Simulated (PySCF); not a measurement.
Gas-phase reaction: GeF₂ + 3 GeH₂F₂ + 2 F₂O → 4 GeHF₃ + H₂O₂

Method: PySCF energies plus ideal-gas RRHO corrections (1 bar). S°(298 K) at PBE0/def2-TZVP differs from the NASA 1993 table for H₂O₂ (-8 J/mol/K); whether the harmonic model or the table's entry is off was not settled. † marks an energy on the PBE0/def2-TZVP geometry and frequencies; other levels use their own. MP2 and CCSD(T) freeze the core. 6-31G* has spherical d functions here. All species are closed-shell singlets. B3LYP is the form with VWN-RPA correlation. Ge: all electrons, no relativistic terms. No R ln 2 is added for the mirror-image form of H₂O₂. GeH₂F₂, GeHF₃: computed as isolated molecules; such fragments, hydroxides, amides, oligomers or adducts are transient or little studied in the gas. MP2 isn't extrapolated to the basis-set limit; its ΔH°(298 K) is -1627.6 kJ in def2-SVP and -1653.9 kJ in def2-TZVPP. CCSD(T) isn't extrapolated to the basis-set limit; its ΔH°(298 K) is -1525.8 kJ in def2-SVP and -1562.2 kJ in def2-TZVPP. The harmonic model lacks anharmonicity and excited electronic states, which grow with temperature; levels with a mode under 35 cm⁻¹ are left out. Internal rotation in H₂O₂ is treated as a harmonic vibration of one conformer, which makes the entropy rough.

```tsv
level	ΔE electronic, kJ	ΔH°(298 K), kJ	ΔS°(298 K), J/K	ΔG°(1800 K), kJ
B3LYP/6-31G*	-1413	-1385	-190	-1064
CCSD(T)/def2-SVP†	-1554	-1526	-189	-1206
HF/def2-TZVP†	-1708	-1680	-189	-1360
MP2/def2-SVP†	-1656	-1628	-189	-1308
ωB97M-V/def2-TZVP†	-1526	-1498	-189	-1178
```
ΔH° is lowest at HF/def2-TZVP† and highest at B3LYP/6-31G*. No reference value is set beside these.
